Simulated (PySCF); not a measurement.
Several orderings of computed values.

Each SMILES stands for a single optimised conformer of the isolated species, non-relativistic unless stated. Electronic properties by PySCF.

The conformers computed, where there is a choice (atom-mapped SMILES and torsion angles):
- `[H]/[N:4]=[CH:3]\[C:2](=[CH2:1])[SiH2:5][F:6]`: C1–C2–C3–N4 -174°, C1–C2–Si5–F6 119°
- `[CH2:1]=[CH:2]/[C:3]([C:4]#[N:5])=[CH:6]\[C:7]#[N:8]`: C1–C2–C3–C4 0°
- `[CH3:1][S:2]/[CH:3]=[CH:4]\[S:5][SiH3:6]`: C1–S2–C3–C4 155°, C3–C4–S5–Si6 -35°
- `[Cl:1][CH+:2][c:3]1[cH:4][cH:5][cH:6][cH:7][cH:8]1`: Cl1–C2–C3–C4 180°
- `[CH3:1][CH2:2][n+:3]1[cH:4][cH:5][n:6]([CH3:7])[cH:8]1`: C1–C2–N3–C4 -89°

The conformers of `C[C@@H]1CS[SiH2]S1` aren't listed.

Problem. Rank by static isotropic polarisability, lowest first (PBE0/def2-SVPD at GFN2-xTB geometries).
A. `[SiH3]S[SiH3]`
B. `Cl[CH+]c1ccccc1`
C. `CS/C=C\S[SiH3]`
D. `[H]/N=C\C(=C)[SiH2]F`
E. `C=C/C(C#N)=C\C#N`
F. `C[C@@H]1CS[SiH2]S1`

Solution. D (69.5 au), A (76.3 au), E (86.3 au), B (96.3 au), F (98.4 au), C (107.9 au).

Problem. Give the two extremes of that set as polarisability volumes in Å³.

Solution. `[H]/N=C\C(=C)[SiH2]F`: 10.29 Å³; `CS/C=C\S[SiH3]`: 15.99 Å³.

Problem. Rank by HOMO energy, lowest first (PBE0/def2-SVPD at GFN2-xTB geometries).
A. `C=C/C(C#N)=C\C#N`
B. `[H]/N=C\C(=C)[SiH2]F`
C. `C[C@@H]1CS[SiH2]S1`
D. `S([SiH3])[SiH3]`
E. `CS/C=C\S[SiH3]`
F. `Cl[CH+]c1ccccc1`

Solution. F (-12.72 eV), A (-8.10 eV), B (-7.71 eV), D (-7.30 eV), C (-7.01 eV), E (-6.01 eV).

Problem. Give the two extremes of that set in hartree.

Solution. `Cl[CH+]c1ccccc1`: -0.467 Eh; `CS/C=C\S[SiH3]`: -0.221 Eh.

Problem. Rank by dipole moment, highest first (PBE0/def2-SVPD at GFN2-xTB geometries).
A. `[SiH3]S[SiH3]`
B. `N(=C/C(=C)[SiH2]F)/[H]`
C. `C=C/C(C#N)=C\C#N`
D. `CS/C=C\S[SiH3]`

Solution. B (3.43 D), D (3.01 D), C (1.52 D), A (1.29 D).

Problem. Rank by electronic spatial extent ⟨r²⟩ about the centre of nuclear charge, highest first (PBE0/def2-SVPD at GFN2-xTB geometries).
A. `[SiH3]S[SiH3]`
B. `C=C/C(C#N)=C\C#N`
C. `c1([CH+]Cl)ccccc1`
D. `[H]/N=C\C(=C)[SiH2]F`
E. `CS/C=C\S[SiH3]`

Solution. E (1284 bohr²), C (1237 bohr²), B (1043 bohr²), D (751 bohr²), A (585 bohr²).

Problem. Rank by HOMO–LUMO gap, lowest first (PBE0/def2-SVPD at GFN2-xTB geometries).
A. `[H]/N=C\C(=C)[SiH2]F`
B. `C=C/C(C#N)=C\C#N`
C. `CS/C=C\S[SiH3]`
D. `C[C@@H]1CS[SiH2]S1`
E. `Cl[CH+]c1ccccc1`
F. `[SiH3]S[SiH3]`

Solution. E (3.93 eV), B (4.86 eV), C (5.61 eV), A (5.90 eV), D (6.58 eV), F (6.93 eV).

Problem. Rank by smallest rotational constant, lowest first (GFN2-xTB).
A. `[SiH3]S[SiH3]`
B. `[H]/N=C\C(=C)[SiH2]F`
C. `Cl[CH+]C1=CC=CC=C1`
D. `CC[N+]1=CN(C)C=C1`
E. `CS/C=C\S[SiH3]`
F. `C(#N)/C(C=C)=C/C#N`
G. `Clc1cccc2nn[nH]c12`

Solution. G (0.710 GHz), C (0.841 GHz), E (0.916 GHz), F (1.025 GHz), D (1.155 GHz), B (1.619 GHz), A (2.203 GHz).

Problem. By how much do the two ends of that ranking differ?

Solution. By 1.493 GHz, between `[SiH3]S[SiH3]` and `Clc1cccc2nn[nH]c12`.

Time and hardware: 8 timed runs behind this (inputs of 9 to 19 atoms) took 12 to 98 s of wall time each (median 35 s), on one thread of Arm Neoverse N1 or Arm Neoverse V2 (where recorded). Some hosts were shared with other jobs, which can slow a run.
